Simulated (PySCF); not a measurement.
Estimate the missing entries of this data sheet.

Compound: oxepane, C₆H₁₂O.
InChI=1S/C6H12O/c1-2-4-6-7-5-3-1/h1-6H2

| property | level | value |
| --- | --- | --- |
| point group of the GFN2-xTB geometry | GFN2-xTB | C1 |
| rotational constants A, B, C of the GFN2-xTB geometry | GFN2-xTB | 3.381, 3.026, 1.835 GHz |
| dipole moment | wB97X-D/def2-SVPD | 1.42 D |
| HOMO energy | wB97X-D/def2-SVPD | -9.05 eV |
| LUMO energy | wB97X-D/def2-SVPD | 2.41 eV |
| lowest singlet excitation | TDDFT wB97X-D/def2-SVPD | 7.36 eV (168 nm, f = 0.017) |
| strongest line among the 8 lowest singlet transitions | TDDFT wB97X-D/def2-SVPD | S3 at 8.12 eV (153 nm, f = 0.045) |
| lowest triplet excitation (Tamm–Dancoff) | TDA wB97X-D/def2-SVPD | ? |
| static isotropic polarisability | wB97X-D/def2-SVPD | ? |
| electronic spatial extent ⟨r²⟩ about the centre of nuclear charge | wB97X-D/def2-SVPD | 750 bohr² |
| 13C chemical shifts (computed TMS as zero) by class | GIAO PBE0/pcSseg-1 | ? |
| 1H chemical shifts (computed TMS as zero) by class | GIAO PBE0/pcSseg-1 | 3.77 (4 H), 1.64 (4 H), 1.59 (4 H) ppm |
| isotropic shieldings of nuclei other than C and H, by class | GIAO PBE0/pcSseg-1 | 294 (1 O) ppm |

Electronic properties: PySCF, gas phase, density fitting. NMR classes are plain means over equivalent atoms (diastereotopic ones count apart unless rotation or inversion swaps them), as if these changed places fast; in this geometry the members of some classes differ.

What is the lowest triplet excitation (Tamm–Dancoff)?

7.25 eV.

The 13C chemical shifts (computed TMS as zero) by class?

71.2 (2 C), 35.5 (2 C), 31.2 (2 C) ppm.

The static isotropic polarisability?

73.2 au.

The vertical singlet–triplet gap S1 − T1 is 0.11 eV (TDDFT singlet less Tamm–Dancoff triplet; S1: HOMO→LUMO, weight 0.71; T1: HOMO→LUMO, weight 0.69). In wavenumbers S1 is 59400 cm⁻¹ (1 eV = 8065.54 cm⁻¹). The rotational constants make it an asymmetric top with κ = (2B − A − C)/(A − C) = 0.54, nearer the oblate limit (+1). No computed singlet falls in the visible range (750 to 380 nm, 1.65 to 3.26 eV); S1 lies 4.10 eV above its blue end.

For the TDDFT job (wB97X-D/def2-SVPD), hardware: an Arm Neoverse V1 with one thread, on a shared host. Cost: 60 s of wall time.

One conformer stands for the species.
